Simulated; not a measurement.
Ra+, 87 electrons, occupied as [Rn] 5f1 (not the ground configuration). Calculated with a radial shooting solver on a logarithmic mesh with Libxc functionals: Dirac Kohn-Sham, LDA (Slater exchange, Perdew-Wang correlation), spin-unpolarised, spherical densities, point nucleus; open shells fill j = l - 1/2 first.

Unscreened Slater integrals over Kohn-Sham orbitals (eV). Large and small components are both included. Empty in this configuration: 5f7/2.

| integral | value |
|---|---|
| F0(5f5/2,5f5/2) | 5.7789 |
| F2(5f5/2,5f5/2) | 2.2162 |
| F4(5f5/2,5f5/2) | 1.3177 |
| F0(5f5/2,6p3/2) | 7.6833 |
| F2(5f5/2,6p3/2) | 3.1050 |
| G2(5f5/2,6p3/2) | 2.4668 |
| G4(5f5/2,6p3/2) | 1.6693 |
| F0(5f5/2,6p1/2) | 8.0333 |
| G2(5f5/2,6p1/2) | 2.5500 |
| F0(5f5/2,6s1/2) | 8.3685 |
| G3(5f5/2,6s1/2) | 2.0492 |
| F0(5f5/2,5f7/2) | 5.3658 |
| F2(5f5/2,5f7/2) | 2.0392 |
| F4(5f5/2,5f7/2) | 1.2100 |
| G2(5f5/2,5f7/2) | 2.0354 |
| G4(5f5/2,5f7/2) | 1.2090 |
| G6(5f5/2,5f7/2) | 0.85352 |
| F0(6p3/2,6p3/2) | 11.252 |
| F2(6p3/2,6p3/2) | 6.1234 |
| F0(6p3/2,6p1/2) | 11.914 |
| G2(6p3/2,6p1/2) | 6.1896 |
| F0(6p3/2,6s1/2) | 12.513 |
| G1(6p3/2,6s1/2) | 7.3748 |
| F0(6p3/2,5f7/2) | 6.9694 |
| F2(6p3/2,5f7/2) | 2.6606 |
| G2(6p3/2,5f7/2) | 2.0781 |
| G4(6p3/2,5f7/2) | 1.3997 |
| F0(6p1/2,6p1/2) | 12.762 |
| F0(6p1/2,6s1/2) | 13.555 |
| G1(6p1/2,6s1/2) | 9.2002 |
| F0(6p1/2,5f7/2) | 7.2454 |
| G4(6p1/2,5f7/2) | 1.4177 |
| F0(6s1/2,6s1/2) | 14.562 |
| F0(6s1/2,5f7/2) | 7.5077 |
| G3(6s1/2,5f7/2) | 1.6604 |
| F0(5f7/2,5f7/2) | 5.0153 |
| F2(5f7/2,5f7/2) | 1.9114 |
| F4(5f7/2,5f7/2) | 1.1356 |
| F6(5f7/2,5f7/2) | 0.80188 |

The calculation behind this took 0.33 s on one thread (processor not recorded).
